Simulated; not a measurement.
Calculated with an electronic-structure code (gas phase, PBE0-D4/def2-TZVP geometries, no zero-point term in ΔE). CCSD(T)/CBS is the MP2 limit (def2-TZVPP, def2-QZVPP) plus CCSD(T) − MP2 in def2-TZVPP, frozen cores. Double bonds are as drawn, so ΔE can hold a change between cis and trans. Functionals use def2-TZVPP. B3LYP here is the variant with VWN-RPA as its local correlation; programs differ in this. Each species was taken in one conformer, which may not be the lowest.

Consider the ligand exchange at the Al–C bond: `O/[C]([AlH2])=C\Cl` + `BBO` → `BB[O][AlH2]` + `O/C=C\Cl`.

(1) Is it downhill or uphill in electronic energy at CCSD(T)/CBS, and by how much? (An estimate is asked.)

(2) What do these levels give: PBE0-D4, B3LYP-D4, ωB97X-V, ωB97M-V, r2SCAN, PBE0, B3LYP, HF/def2-TZVPP, CCSD(T)/def2-TZVPP, SCS-MP2/def2-QZVPP, HF/CBS(def2), MP2/CBS(def2)? (An estimate is asked.)

Largest T1 diagnostic among the species: 0.014.

Answers

(1) The calculation gave: Downhill: ΔE = -1.28 eV.

(2) The program gave: PBE0-D4 -1.22, B3LYP-D4 -1.31, ωB97X-V -1.29, ωB97M-V -1.28, r2SCAN -1.29, PBE0 -1.23, B3LYP -1.34, HF/def2-TZVPP -1.50, CCSD(T)/def2-TZVPP -1.27, SCS-MP2/def2-QZVPP -1.33, HF/CBS(def2) -1.51, MP2/CBS(def2) -1.29 eV.

In def2-TZVPP, CCSD(T) changes the Hartree–Fock value by +0.22 eV (the triples alone add +0.05 eV) and MP2 changes it by +0.22 eV. From PBE to PBE0 (25 % exact exchange), in def2-TZVPP and without D4, ΔE moves by −0.06 eV. The D4 term adds +0.03 eV with B3LYP and +0.02 eV with PBE0; it sums over pairs of atoms, weighted by their polarisabilities, and B3LYP, whose exchange is more repulsive, gets the larger term.

Wall-clock times of runs on species here (7 to 9 atoms): PBE0-D4/def2-TZVPP single point (4 runs), 1.2 to 2.8 s each on 2 to 4 threads; B97M-V/def2-TZVPP single point (3 runs), 4.8 to 11 s each on 2 threads; MP2/def2-QZVPP single point (4 runs), 6.5 to 18 s each on 2 to 4 threads; PBE0-D4/def2-TZVP vibrational analysis (3 runs), 35 s to 1.8 min each on 2 threads. They ran on Arm Neoverse V1 or Arm Neoverse V2. The hosts were shared, so the times are rough. The program was a development build.
